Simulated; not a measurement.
Es II, 98 electrons, occupied as [Rn] 5f11 7s1. All-electron calculation, Dirac Kohn-Sham, LDA (Slater exchange, Perdew-Wang correlation), spin-unpolarised, spherical densities, finite nucleus; open shells fill j = l - 1/2 first; Fermi nuclear charge, rms radius 5.85 fm (estimated from 0.836 A^(1/3) + 0.57 fm). Program: a radial shooting solver on a logarithmic mesh with Libxc functionals.

Spin-orbit splittings of the eigenvalues, e(l+1/2) - e(l-1/2), with zeta = 2 splitting/(2l+1) and mean radii in bohr:

| shell | occ. | splitting (eV) | zeta (eV) | <r> j=l-1/2 | <r> j=l+1/2 |
|---|---|---|---|---|---|
| 2p | 6 | 5543 | 3695 | 0.04026 | 0.05149 |
| 3p | 6 | 1301 | 867.6 | 0.1229 | 0.1430 |
| 3d | 10 | 252.2 | 100.9 | 0.1227 | 0.1285 |
| 4p | 6 | 351.9 | 234.6 | 0.2809 | 0.3196 |
| 4d | 10 | 62.85 | 25.14 | 0.3134 | 0.3245 |
| 4f | 14 | 17.35 | 4.957 | 0.3076 | 0.3130 |
| 5p | 6 | 90.87 | 60.58 | 0.5959 | 0.6775 |
| 5d | 10 | 13.46 | 5.384 | 0.7427 | 0.7710 |
| 5f | 11 | 1.784 | 0.5097 | 1.137 | 1.186 |
| 6p | 6 | 13.82 | 9.211 | 1.430 | 1.715 |

Run time: the calculation behind this took 0.17 s (wall time) on one thread (processor not recorded).
